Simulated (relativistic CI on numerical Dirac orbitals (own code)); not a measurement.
**Hs XLVIII: sensitivity of the levels to the model**

Base calculation: Dirac-Coulomb-Breit CI, KLI orbitals optimised for each configuration, a model potential for QED, unscaled Slater integrals.

Configurations in the expansion (outside the closed core [Kr]): 4d10 4f14 5s, 4d10 4f14 5p, 4d10 4f14 5d, 4d10 4f13 5s2, 4d10 4f14 5f, 4d10 4f12 5s 5p2, 4d10 4f14 5g, 4d10 4f13 5s 5p, 4d10 4f13 5p2, 4d10 4f12 5s2 5p, 4d10 4f12 5s 5d2, 4d10 4f13 5p 5d, 4d10 4f14 6s, 4d9 4f14 5s2, 4d10 4f13 5s 5d, 4d10 4f12 5s2 5d. Levels of other configurations are missing.

Variants: (1) P86 correlation estimate; (2) configuration mixing switched off; (3) one mean potential for all configurations. Shifts of the energy above 4d10 4f14 5s 2S_1/2, in eV, for the lowest level and the first level of each name with at least 55 % of one term (blank where a level changes its place among those of its configuration and J or its character, or is not in the variant):

```tsv
Level	Base	Δ(1)	Δ(2)	Δ(3)
4d10 4f14 5s 2S_1/2	0.000	0.000	0.000	0.000
4d10 4f14 5p 2P°_1/2	104.810	+0.295	-0.177	-0.066
4d10 4f14 5p 2P°_3/2	322.917	+0.295	-0.176	-0.058
4d10 4f13 5s2 2F°_7/2	352.641	+1.339	+0.913	+0.623
4d10 4f13 5s2 2F°_5/2	383.141	+1.339	+0.913	+0.792
4d10 4f13 5s 5p 4G_5/2	476.449	+1.611	-0.038	+0.722
4d10 4f14 5d 2D_3/2	480.150	+0.637	+0.311	-0.088
4d10 4f14 5d 2D_5/2	518.919	+0.557	-0.175	-0.154
4d10 4f13 5s 5p 4G_11/2	665.347	+1.612	+0.080	+0.991
4d10 4f13 5s 5p 2D_3/2	667.363	+1.612	+0.106	+1.005
4d10 4f13 5s 5p 4F_9/2	669.254	+1.612	+0.019	+0.989
4d10 4f13 5s 5p 4D_1/2	694.244	+1.612	+0.122	+1.176
4d10 4f13 5s 5p 4D_3/2	696.514	+1.612	+0.107	+1.174
4d10 4f14 5f 2F°_5/2	710.604	+0.601	-0.201	-0.287
```

At this charge energies of transitions that change n are usually good to better than 1 %, and those within a shell (Δn = 0) to a few per cent.

Ionisation energy from the two ground configurations alone: base 2212.88 eV; P86 correlation estimate 2213.77 eV.

LS names give the leading component of a level, which can be under half, so a name can repeat, a term be missing and a line seem to break the LS rules.

Run times: 4 timed runs behind this took 1.4 to 2.5 s of wall time each, on one thread (processor not recorded).
